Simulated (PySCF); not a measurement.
PySCF input for MnCl₂, SMILES [Mn]([Cl])[Cl] (connectivity only; charge and spin as stated), neutral, multiplicity 6, r2SCAN/def2-TZVPD. Geometry: ωB97X-D3(BJ)/def2-TZVP. The spin state was assumed, not searched. The isomer is the one that the SMILES or the coordinates give; other isomers of the formula were not compared.

```python
import numpy as np
from pyscf import gto, scf, dft, lo
from pyscf.data import radii
from pyscf.prop.polarizability import uks as pol

mol = gto.M(
    atom='''
    Mn    0.00000000    0.00000000    0.00000000
    Cl    0.00000000    0.00000000    2.18361998
    Cl    0.00000000    0.00000000   -2.18361998
    ''',
    basis='def2-TZVPD',
    charge=0,
    spin=5,
    max_memory=1600,
    verbose=4,
)
mf = dft.UKS(mol, xc='r2scan').density_fit(auxbasis='def2-universal-jkfit')
mf.grids.level = 4
mf.conv_tol = 1e-10
mf.max_cycle = 100
mf.kernel()
fine, coarse = mf.grids, dft.Grids(mol).set(level=1).build(with_non0tab=True)
for _ in range(3):  # follow internal instabilities
    mf.grids = coarse
    mo, _, stable, _ = mf.stability(return_status=True, nroots=4)
    mf.grids = fine
    if stable:
        break
    mf.kernel(mf.make_rdm1(mo, mf.mo_occ))
mf.analyze()

dm = mf.make_rdm1()
dma, dmb = (dm[0], dm[1]) if dm.ndim == 3 else (dm / 2, dm / 2)
S, Zs, sl = mol.intor('int1e_ovlp'), mol.atom_charges(), mol.aoslice_by_atom()[:, 2:]
def atom_sum(d, blocks=sl):
    return np.array([d[p0:p1].sum() for p0, p1 in blocks])
pop = {'Mulliken': (atom_sum(np.diag(dma @ S)), atom_sum(np.diag(dmb @ S)))}
for name, c in (('lowdin', lo.orth_ao(mol, 'lowdin', pre_orth_ao=None)), ('meta_lowdin', lo.orth_ao(mol, 'meta_lowdin'))):
    c = S @ c
    pop[name] = (atom_sum(np.diag(c.T @ dma @ c)), atom_sum(np.diag(c.T @ dmb @ c)))

for name, (a, b) in pop.items():
    print(name, 'charges', (Zs - a - b).round(4), 'spin', (a - b).round(4))
PS, RS = (dma + dmb) @ S, (dma - dmb) @ S
mayer = np.array([[(PS[a:b, c:d] * PS[c:d, a:b].T + RS[a:b, c:d] * RS[c:d, a:b].T).sum() for c, d in sl] for a, b in sl])
c = S @ lo.orth_ao(mol, 'lowdin', pre_orth_ao=None)
wa, wb = c.T @ dma @ c, c.T @ dmb @ c
wiberg = np.array([[2 * (wa[a:b, e:f]**2 + wb[a:b, e:f]**2).sum() for e, f in sl] for a, b in sl])
for i in range(mol.natm):
    for j in range(i):
        if max(mayer[i, j], wiberg[i, j]) > 0.1:
            print(f'bond order {mol.atom_symbol(j)}{j + 1}-{mol.atom_symbol(i)}{i + 1}: Mayer {mayer[i, j]:.3f}, Wiberg (Lowdin) {wiberg[i, j]:.3f}')
# multipoles about the centre of nuclear charge
Zn = np.array([gto.charge(mol.atom_pure_symbol(i)) for i in range(mol.natm)])
O = Zn @ mol.atom_coords() / Zn.sum()
R = mol.atom_coords() - O
with mol.with_common_orig(O):
    r, rr = mol.intor('int1e_r'), mol.intor('int1e_rr').reshape(3, 3, mol.nao, mol.nao)
dip = (Zs @ R - np.einsum('xij,ij->x', r, dma + dmb)) * 2.541746473
q2 = np.einsum('a,ax,ay->xy', Zs, R, R) - np.einsum('xyij,ij->xy', rr, dma + dmb)
quad = (1.5 * q2 - 0.5 * np.trace(q2) * np.eye(3)) * 1.3450342
print('dipole / D', dip.round(4), 'traceless quadrupole (Buckingham) / D A', quad.round(4))
# charges fitted to the electrostatic potential on shells of 1.4 to 2.0 van der Waals radii
rv = radii.VDW[Zn]
leb = dft.LebedevGrid.MakeAngularGrid(50)[:, :3]
pts = np.vstack([p for s in (1.4, 1.6, 1.8, 2.0) for i in range(mol.natm) for p in [mol.atom_coord(i) + s * rv[i] * leb]
                 for p in [p[(np.linalg.norm(p[:, None] - mol.atom_coords(), axis=2) >= s * rv - 1e-6).all(1)]]])
A = 1 / np.linalg.norm(pts[:, None] - mol.atom_coords(), axis=2)
V = A @ Zs - np.hstack([np.einsum('gij,ij->g', mol.intor('int1e_grids', grids=p), dma + dmb) for p in np.array_split(pts, 40)])
n = mol.natm
esp = np.linalg.solve(np.block([[A.T @ A, np.ones((n, 1))], [np.ones((1, n)), np.zeros((1, 1))]]), np.r_[A.T @ V, mol.charge])[:n]
print('ESP charges', esp.round(4))
p = pol.Polarizability(mf)
p.max_cycle_cphf = 60
try:
    alpha = p.polarizability()
except RuntimeError as err:
    print('polarisability failed:', err)
```

Program output:

```
[...]
spin_pop of  0 Mn 4s        0.24042
spin_pop of  0 Mn 5s        0.00601
spin_pop of  0 Mn 6s       -0.00004
spin_pop of  0 Mn 2px      -0.00001
spin_pop of  0 Mn 2py      -0.00001
spin_pop of  0 Mn 2pz      -0.00001
spin_pop of  0 Mn 3px       0.00002
spin_pop of  0 Mn 3py       0.00002
spin_pop of  0 Mn 3pz       0.00006
spin_pop of  0 Mn 4px       0.00452
spin_pop of  0 Mn 4py       0.00452
spin_pop of  0 Mn 4pz       0.00184
spin_pop of  0 Mn 5px       0.00014
spin_pop of  0 Mn 5py       0.00014
spin_pop of  0 Mn 5pz       0.00114
spin_pop of  0 Mn 6px       0.00030
spin_pop of  0 Mn 6py       0.00030
spin_pop of  0 Mn 6pz       0.00002
spin_pop of  0 Mn 3dxy      0.99975
spin_pop of  0 Mn 3dyz      0.89953
spin_pop of  0 Mn 3dz^2     0.78499
spin_pop of  0 Mn 3dxz      0.89953
spin_pop of  0 Mn 3dx2-y2    0.99975
spin_pop of  0 Mn 4dxy      0.00000
spin_pop of  0 Mn 4dyz     -0.00116
spin_pop of  0 Mn 4dz^2    -0.00068
spin_pop of  0 Mn 4dxz     -0.00116
spin_pop of  0 Mn 4dx2-y2    0.00000
spin_pop of  0 Mn 5dxy      0.00003
spin_pop of  0 Mn 5dyz     -0.00005
spin_pop of  0 Mn 5dz^2     0.00007
spin_pop of  0 Mn 5dxz     -0.00005
spin_pop of  0 Mn 5dx2-y2    0.00003
spin_pop of  0 Mn 6dxy      0.00009
spin_pop of  0 Mn 6dyz      0.00013
spin_pop of  0 Mn 6dz^2     0.00052
spin_pop of  0 Mn 6dxz      0.00013
spin_pop of  0 Mn 6dx2-y2    0.00009
spin_pop of  0 Mn 4f-3     -0.00000
spin_pop of  0 Mn 4f-2      0.00000
spin_pop of  0 Mn 4f-1     -0.00000
spin_pop of  0 Mn 4f+0     -0.00001
spin_pop of  0 Mn 4f+1     -0.00000
spin_pop of  0 Mn 4f+2      0.00000
spin_pop of  0 Mn 4f+3     -0.00000
spin_pop of  1 Cl 1s       -0.00000
spin_pop of  1 Cl 2s        0.00000
spin_pop of  1 Cl 3s        0.00203
spin_pop of  1 Cl 4s        0.00059
spin_pop of  1 Cl 5s        0.00023
spin_pop of  1 Cl 6s        0.00014
spin_pop of  1 Cl 2px       0.00000
spin_pop of  1 Cl 2py       0.00000
spin_pop of  1 Cl 2pz      -0.00000
spin_pop of  1 Cl 3px       0.04776
spin_pop of  1 Cl 3py       0.04776
spin_pop of  1 Cl 3pz      -0.02202
spin_pop of  1 Cl 4px       0.00051
spin_pop of  1 Cl 4py       0.00051
spin_pop of  1 Cl 4pz       0.00026
spin_pop of  1 Cl 5px       0.00001
spin_pop of  1 Cl 5py       0.00001
spin_pop of  1 Cl 5pz       0.00013
spin_pop of  1 Cl 6px      -0.00001
spin_pop of  1 Cl 6py      -0.00001
spin_pop of  1 Cl 6pz       0.00026
spin_pop of  1 Cl 7px      -0.00000
spin_pop of  1 Cl 7py      -0.00000
spin_pop of  1 Cl 7pz       0.00011
spin_pop of  1 Cl 3dxy      0.00006
spin_pop of  1 Cl 3dyz     -0.00040
spin_pop of  1 Cl 3dz^2     0.00028
spin_pop of  1 Cl 3dxz     -0.00040
spin_pop of  1 Cl 3dx2-y2    0.00006
spin_pop of  1 Cl 4dxy      0.00000
spin_pop of  1 Cl 4dyz      0.00016
spin_pop of  1 Cl 4dz^2     0.00056
spin_pop of  1 Cl 4dxz      0.00016
spin_pop of  1 Cl 4dx2-y2    0.00000
spin_pop of  1 Cl 5dxy      0.00000
spin_pop of  1 Cl 5dyz      0.00027
spin_pop of  1 Cl 5dz^2     0.00021
spin_pop of  1 Cl 5dxz      0.00027
spin_pop of  1 Cl 5dx2-y2    0.00000
spin_pop of  1 Cl 4f-3      0.00000
spin_pop of  1 Cl 4f-2      0.00000
spin_pop of  1 Cl 4f-1     -0.00003
spin_pop of  1 Cl 4f+0     -0.00001
spin_pop of  1 Cl 4f+1     -0.00003
spin_pop of  1 Cl 4f+2      0.00000
spin_pop of  1 Cl 4f+3      0.00000
spin_pop of  2 Cl 1s       -0.00000
spin_pop of  2 Cl 2s        0.00000
spin_pop of  2 Cl 3s        0.00203
spin_pop of  2 Cl 4s        0.00059
spin_pop of  2 Cl 5s        0.00023
spin_pop of  2 Cl 6s        0.00014
spin_pop of  2 Cl 2px       0.00000
spin_pop of  2 Cl 2py       0.00000
spin_pop of  2 Cl 2pz      -0.00000
spin_pop of  2 Cl 3px       0.04776
spin_pop of  2 Cl 3py       0.04776
spin_pop of  2 Cl 3pz      -0.02202
spin_pop of  2 Cl 4px       0.00051
spin_pop of  2 Cl 4py       0.00051
spin_pop of  2 Cl 4pz       0.00026
spin_pop of  2 Cl 5px       0.00001
spin_pop of  2 Cl 5py       0.00001
spin_pop of  2 Cl 5pz       0.00013
spin_pop of  2 Cl 6px      -0.00001
spin_pop of  2 Cl 6py      -0.00001
spin_pop of  2 Cl 6pz       0.00026
spin_pop of  2 Cl 7px      -0.00000
spin_pop of  2 Cl 7py      -0.00000
spin_pop of  2 Cl 7pz       0.00011
spin_pop of  2 Cl 3dxy      0.00006
spin_pop of  2 Cl 3dyz     -0.00040
spin_pop of  2 Cl 3dz^2     0.00028
spin_pop of  2 Cl 3dxz     -0.00040
spin_pop of  2 Cl 3dx2-y2    0.00006
spin_pop of  2 Cl 4dxy      0.00000
spin_pop of  2 Cl 4dyz      0.00016
spin_pop of  2 Cl 4dz^2     0.00056
spin_pop of  2 Cl 4dxz      0.00016
spin_pop of  2 Cl 4dx2-y2    0.00000
spin_pop of  2 Cl 5dxy      0.00000
spin_pop of  2 Cl 5dyz      0.00027
spin_pop of  2 Cl 5dz^2     0.00021
spin_pop of  2 Cl 5dxz      0.00027
spin_pop of  2 Cl 5dx2-y2    0.00000
spin_pop of  2 Cl 4f-3      0.00000
spin_pop of  2 Cl 4f-2      0.00000
spin_pop of  2 Cl 4f-1     -0.00003
spin_pop of  2 Cl 4f+0     -0.00001
spin_pop of  2 Cl 4f+1     -0.00003
spin_pop of  2 Cl 4f+2      0.00000
spin_pop of  2 Cl 4f+3      0.00000
 ** Mulliken Spin Density (per atom)  **
spin density of  0 Mn =      4.84107
spin density of  1 Cl =      0.07946
spin density of  2 Cl =      0.07946
 ** Mulliken pop alpha/beta on meta-lowdin orthogonal AOs **
 ** Mulliken pop       alpha | beta **
pop of  0 Mn 1s        1.00000 | 1.00000
pop of  0 Mn 2s        0.99991 | 0.99993
pop of  0 Mn 3s        0.99991 | 0.99974
pop of  0 Mn 4s        0.35990 | 0.11948
pop of  0 Mn 5s        0.00822 | 0.00221
pop of  0 Mn 6s        0.00016 | 0.00019
pop of  0 Mn 2px       0.99998 | 0.99999
pop of  0 Mn 2py       0.99998 | 0.99999
pop of  0 Mn 2pz       0.99998 | 0.99999
pop of  0 Mn 3px       0.99999 | 0.99997
pop of  0 Mn 3py       0.99999 | 0.99997
pop of  0 Mn 3pz       0.99995 | 0.99989
pop of  0 Mn 4px       0.00965 | 0.00514
pop of  0 Mn 4py       0.00965 | 0.00514
pop of  0 Mn 4pz       0.00524 | 0.00340
pop of  0 Mn 5px       0.00017 | 0.00003
pop of  0 Mn 5py       0.00017 | 0.00003
pop of  0 Mn 5pz       0.00215 | 0.00101
pop of  0 Mn 6px       0.00067 | 0.00037
pop of  0 Mn 6py       0.00067 | 0.00037
pop of  0 Mn 6pz       0.00006 | 0.00004
pop of  0 Mn 3dxy      0.99975 | 0.00000
pop of  0 Mn 3dyz      0.99736 | 0.09783
pop of  0 Mn 3dz^2     0.91797 | 0.13297
pop of  0 Mn 3dxz      0.99736 | 0.09783
pop of  0 Mn 3dx2-y2    0.99975 | 0.00000
pop of  0 Mn 4dxy      0.00000 | 0.00000
pop of  0 Mn 4dyz      0.00124 | 0.00239
pop of  0 Mn 4dz^2     0.00018 | 0.00086
pop of  0 Mn 4dxz      0.00124 | 0.00239
pop of  0 Mn 4dx2-y2    0.00000 | 0.00000
pop of  0 Mn 5dxy      0.00003 | 0.00000
pop of  0 Mn 5dyz      0.00002 | 0.00006
pop of  0 Mn 5dz^2     0.00013 | 0.00006
pop of  0 Mn 5dxz      0.00002 | 0.00006
pop of  0 Mn 5dx2-y2    0.00003 | 0.00000
pop of  0 Mn 6dxy      0.00009 | 0.00000
pop of  0 Mn 6dyz      0.00048 | 0.00035
pop of  0 Mn 6dz^2     0.00066 | 0.00014
pop of  0 Mn 6dxz      0.00048 | 0.00035
pop of  0 Mn 6dx2-y2    0.00009 | 0.00000
pop of  0 Mn 4f-3      0.00000 | 0.00000
pop of  0 Mn 4f-2      0.00000 | 0.00000
pop of  0 Mn 4f-1      0.00003 | 0.00003
pop of  0 Mn 4f+0      0.00004 | 0.00006
pop of  0 Mn 4f+1      0.00003 | 0.00003
pop of  0 Mn 4f+2      0.00000 | 0.00000
pop of  0 Mn 4f+3      0.00000 | 0.00000
pop of  1 Cl 1s        0.99999 | 0.99999
pop of  1 Cl 2s        0.99989 | 0.99989
pop of  1 Cl 3s        0.96887 | 0.96684
pop of  1 Cl 4s        0.00147 | 0.00087
pop of  1 Cl 5s        0.00040 | 0.00017
pop of  1 Cl 6s        0.00021 | 0.00007
pop of  1 Cl 2px       0.99997 | 0.99997
pop of  1 Cl 2py       0.99997 | 0.99997
pop of  1 Cl 2pz       0.99996 | 0.99997
pop of  1 Cl 3px       0.98961 | 0.94185
pop of  1 Cl 3py       0.98961 | 0.94185
pop of  1 Cl 3pz       0.87423 | 0.89625
pop of  1 Cl 4px       0.00142 | 0.00091
pop of  1 Cl 4py       0.00142 | 0.00091
pop of  1 Cl 4pz       0.00048 | 0.00022
pop of  1 Cl 5px       0.00005 | 0.00004
pop of  1 Cl 5py       0.00005 | 0.00004
pop of  1 Cl 5pz       0.00070 | 0.00057
pop of  1 Cl 6px       0.00005 | 0.00006
pop of  1 Cl 6py       0.00005 | 0.00006
pop of  1 Cl 6pz       0.00046 | 0.00021
pop of  1 Cl 7px       0.00001 | 0.00001
pop of  1 Cl 7py       0.00001 | 0.00001
pop of  1 Cl 7pz       0.00017 | 0.00006
pop of  1 Cl 3dxy      0.00006 | 0.00000
pop of  1 Cl 3dyz      0.00236 | 0.00275
pop of  1 Cl 3dz^2     0.00449 | 0.00421
pop of  1 Cl 3dxz      0.00236 | 0.00275
pop of  1 Cl 3dx2-y2    0.00006 | 0.00000
pop of  1 Cl 4dxy      0.00000 | 0.00000
pop of  1 Cl 4dyz      0.00106 | 0.00089
pop of  1 Cl 4dz^2     0.00094 | 0.00038
pop of  1 Cl 4dxz      0.00106 | 0.00089
pop of  1 Cl 4dx2-y2    0.00000 | 0.00000
pop of  1 Cl 5dxy      0.00000 | 0.00000
pop of  1 Cl 5dyz      0.00058 | 0.00032
pop of  1 Cl 5dz^2     0.00031 | 0.00010
pop of  1 Cl 5dxz      0.00058 | 0.00032
pop of  1 Cl 5dx2-y2    0.00000 | 0.00000
pop of  1 Cl 4f-3      0.00000 | 0.00000
pop of  1 Cl 4f-2      0.00000 | 0.00000
pop of  1 Cl 4f-1      0.00009 | 0.00012
pop of  1 Cl 4f+0      0.00020 | 0.00021
pop of  1 Cl 4f+1      0.00009 | 0.00012
pop of  1 Cl 4f+2      0.00000 | 0.00000
pop of  1 Cl 4f+3      0.00000 | 0.00000
pop of  2 Cl 1s        0.99999 | 0.99999
pop of  2 Cl 2s        0.99989 | 0.99989
pop of  2 Cl 3s        0.96887 | 0.96684
pop of  2 Cl 4s        0.00147 | 0.00087
pop of  2 Cl 5s        0.00040 | 0.00017
pop of  2 Cl 6s        0.00021 | 0.00007
pop of  2 Cl 2px       0.99997 | 0.99997
pop of  2 Cl 2py       0.99997 | 0.99997
pop of  2 Cl 2pz       0.99996 | 0.99997
pop of  2 Cl 3px       0.98961 | 0.94185
pop of  2 Cl 3py       0.98961 | 0.94185
pop of  2 Cl 3pz       0.87423 | 0.89625
pop of  2 Cl 4px       0.00142 | 0.00091
pop of  2 Cl 4py       0.00142 | 0.00091
pop of  2 Cl 4pz       0.00048 | 0.00022
pop of  2 Cl 5px       0.00005 | 0.00004
pop of  2 Cl 5py       0.00005 | 0.00004
pop of  2 Cl 5pz       0.00070 | 0.00057
pop of  2 Cl 6px       0.00005 | 0.00006
pop of  2 Cl 6py       0.00005 | 0.00006
pop of  2 Cl 6pz       0.00046 | 0.00021
pop of  2 Cl 7px       0.00001 | 0.00001
pop of  2 Cl 7py       0.00001 | 0.00001
pop of  2 Cl 7pz       0.00017 | 0.00006
pop of  2 Cl 3dxy      0.00006 | 0.00000
pop of  2 Cl 3dyz      0.00236 | 0.00275
pop of  2 Cl 3dz^2     0.00449 | 0.00421
pop of  2 Cl 3dxz      0.00236 | 0.00275
pop of  2 Cl 3dx2-y2    0.00006 | 0.00000
pop of  2 Cl 4dxy      0.00000 | 0.00000
pop of  2 Cl 4dyz      0.00106 | 0.00089
pop of  2 Cl 4dz^2     0.00094 | 0.00038
pop of  2 Cl 4dxz      0.00106 | 0.00089
pop of  2 Cl 4dx2-y2    0.00000 | 0.00000
pop of  2 Cl 5dxy      0.00000 | 0.00000
pop of  2 Cl 5dyz      0.00058 | 0.00032
pop of  2 Cl 5dz^2     0.00031 | 0.00010
pop of  2 Cl 5dxz      0.00058 | 0.00032
pop of  2 Cl 5dx2-y2    0.00000 | 0.00000
pop of  2 Cl 4f-3      0.00000 | 0.00000
pop of  2 Cl 4f-2      0.00000 | 0.00000
pop of  2 Cl 4f-1      0.00009 | 0.00012
pop of  2 Cl 4f+0      0.00020 | 0.00021
pop of  2 Cl 4f+1      0.00009 | 0.00012
pop of  2 Cl 4f+2      0.00000 | 0.00000
pop of  2 Cl 4f+3      0.00000 | 0.00000
In total            32.00000 | 27.00000
 [note: PySCF takes these on meta-Lowdin orbitals]
 ** Mulliken atomic charges   ( Nelec_alpha | Nelec_beta ) **
charge of  0Mn =      1.21429  (    14.31339      9.47232 )
charge of  1Cl =     -0.60714  (     8.84330      8.76384 )
charge of  2Cl =     -0.60714  (     8.84330      8.76384 )
Dipole moment(X, Y, Z, Debye):  0.00000,  0.00000,  0.00004
Mulliken charges [ 0.6905 -0.3452 -0.3452] spin [ 5.0195 -0.0098 -0.0098]
lowdin charges [ 0.3036 -0.1518 -0.1518] spin [4.7244 0.1378 0.1378]
meta_lowdin charges [ 1.2143 -0.6071 -0.6071] spin [4.8411 0.0795 0.0795]
bond order Mn1-Cl2: Mayer 0.964, Wiberg (Lowdin) 1.750
bond order Mn1-Cl3: Mayer 0.964, Wiberg (Lowdin) 1.750
bond order Cl2-Cl3: Mayer 0.024, Wiberg (Lowdin) 0.175
dipole / D [0. 0. 0.] traceless quadrupole (Buckingham) / D A [[  6.6727   0.      -0.    ]
 [  0.       6.6727   0.    ]
 [ -0.       0.     -13.3455]]
ESP charges [ 0.6429 -0.3215 -0.3215]
Isotropic polarizability 58.0683205787
Polarizability anisotropy 38.3397397412
```

Self-consistency was reached.

Cost: very roughly 10 core-minutes.
